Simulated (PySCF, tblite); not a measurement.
Isomers of C6H7F3NP, one GFN2-xTB conformer each. Single-point energies are computed at PBE0/pcSseg-1 (PySCF, gas phase, no added dispersion term), electronic only.

```
             SMILES  GFN2-xTB relative energy (kcal/mol)
CP(n1cccc1)C(F)(F)F                                  3.7
CCn1cpc(C(F)(F)F)c1                                  0.0
C=CP(CC#N)CC(F)(F)F                                 53.6
C=CP(CCC#N)C(F)(F)F                                 58.3
```

Conformers: `[CH3:1][P:2]([n:3]1[cH:4][cH:5][cH:6][cH:7]1)[C:8]([F:9])([F:10])[F:11]` with C1–P2–N3–C4 141°; `[CH3:1][CH2:2][n:3]1[cH:4][p:5][c:6]([C:7]([F:8])([F:9])[F:10])[cH:11]1` with C1–C2–N3–C4 -87°; `[CH2:1]=[CH:2][P:3]([CH2:4][C:5]#[N:6])[CH2:7][C:8]([F:9])([F:10])[F:11]` with C1–C2–P3–C4 35°, C2–P3–C4–C5 -80°, C2–P3–C7–C8 170°; `[CH2:1]=[CH:2][P:3]([CH2:4][CH2:5][C:6]#[N:7])[C:8]([F:9])([F:10])[F:11]` with C1–C2–P3–C4 -35°, C2–P3–C4–C5 -168°, P3–C4–C5–C6 -170°.

**Question.** What does PBE0/pcSseg-1 give for the same structures?

**Answer.** 
| SMILES | PBE0/pcSseg-1 E (Eh) | PBE0/pcSseg-1 (kcal/mol) | GFN2-xTB (kcal/mol) | point group |
| --- | --- | --- | --- | --- |
| CCn1cpc(C(F)(F)F)c1 | -927.68103 | 0.0 | 0.0 | C1 |
| CP(n1cccc1)C(F)(F)F | -927.66647 | 9.1 | 3.7 | C1 |
| C=CP(CC#N)CC(F)(F)F | -927.63445 | 29.2 | 53.6 | C1 |
| C=CP(CCC#N)C(F)(F)F | -927.62330 | 36.2 | 58.3 | C1 |

Both levels put the same isomer lowest; measured from each level's own lowest isomer, the values differ by up to 24.4 kcal/mol (C=CP(CC#N)CC(F)(F)F: 53.6 against 29.2). As drawn, the lowest has an aromatic ring, which the highest lacks; the highest has a C≡N group and a C=C bond outside aromatic rings, which the lowest lacks.

**Question.** Which frontier levels, dipoles and rotational constants go with these structures?

**Answer.** 
```tsv
SMILES	HOMO (eV, PBE0/pcSseg-1)	LUMO (eV)	dipole (D)	A, B, C (MHz)
CCn1cpc(C(F)(F)F)c1	-6.85	-0.65	6.21	1775, 589.9, 500.4
CP(n1cccc1)C(F)(F)F	-6.55	-0.12	2.18	1774, 685.8, 643.5
C=CP(CC#N)CC(F)(F)F	-7.49	-0.91	4.33	1698, 546.4, 464.0
C=CP(CCC#N)C(F)(F)F	-7.71	-0.93	3.29	1288, 639.3, 493.3
```

**Question.** What happens when harmonic zero-point energies from GFN2-xTB frequencies are added?

**Answer.** 
```tsv
SMILES	ZPE (kcal/mol)	electronic (kcal/mol)	with ZPE (kcal/mol)
CCn1cpc(C(F)(F)F)c1	78.0	0.0	0.0
CP(n1cccc1)C(F)(F)F	76.1	9.1	7.2
C=CP(CC#N)CC(F)(F)F	74.3	29.2	25.5
C=CP(CCC#N)C(F)(F)F	74.6	36.2	32.8
```

The zero-point energies span 3.7 kcal/mol. The order is unchanged.

**Question.** As an exercise, what shares would exp(−E/RT) give at 2000 K from these electronic energies alone (no entropy, no degeneracies)?

**Answer.** RT = 3.974 kcal/mol: CCn1cpc(C(F)(F)F)c1 90.8 %, CP(n1cccc1)C(F)(F)F 9.1 %, C=CP(CC#N)CC(F)(F)F 0.1 %, C=CP(CCC#N)C(F)(F)F under 0.1 %.

Wall times with 18 atoms in the input, where recorded: PBE0/pcSseg-1 NMR shielding in PySCF (4 runs), 49 s to 3.1 min each. They ran on one thread of Arm Neoverse V1 (where recorded). The times give a sense of scale. Some hosts were shared with other jobs.
